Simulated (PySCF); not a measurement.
CH₅MgNO, SMILES C[O][Mg][NH2]. Atoms are numbered in the order given.

```xyz
9

Mg     0.4105     0.1666     0.5095
O     -0.6714    -0.2723    -0.8286
C     -1.5078    -0.6121    -1.8709
H     -2.3033     0.1448    -2.0327
H     -0.9612    -0.7103    -2.8320
H     -2.0213    -1.5805    -1.6963
N      1.5601     0.6331     1.9322
H      1.9855    -0.0053     2.6007
H      1.8716     1.5707     2.1758
```
Charge 0, spin multiplicity 1.

Geometry: B3LYP-D3(BJ)/def2-SVP. One conformer was computed; it need not be the lowest.

Method: r2SCAN/def2-TZVPD run with PySCF.

Mulliken values depend strongly on the basis, most of all with diffuse functions as here. ESP charges are fitted to the potential on shells at 1.4 to 2.0 van der Waals radii. Atomic charges (e):

| atom | meta-Löwdin | ESP fit | Mulliken | IAO |
|---|---|---|---|---|
| Mg1 | 1.55 | 1.33 | 0.98 | 1.67 |
| O2 | -0.99 | -0.68 | -0.78 | -1.04 |
| C3 | -0.10 | -0.23 | -0.36 | -0.17 |
| H4 | 0.08 | 0.09 | 0.15 | 0.11 |
| H5 | 0.08 | 0.09 | 0.15 | 0.11 |
| H6 | 0.08 | 0.10 | 0.15 | 0.11 |
| N7 | -1.11 | -1.65 | -0.56 | -1.29 |
| H8 | 0.20 | 0.47 | 0.14 | 0.25 |
| H9 | 0.20 | 0.47 | 0.14 | 0.25 |
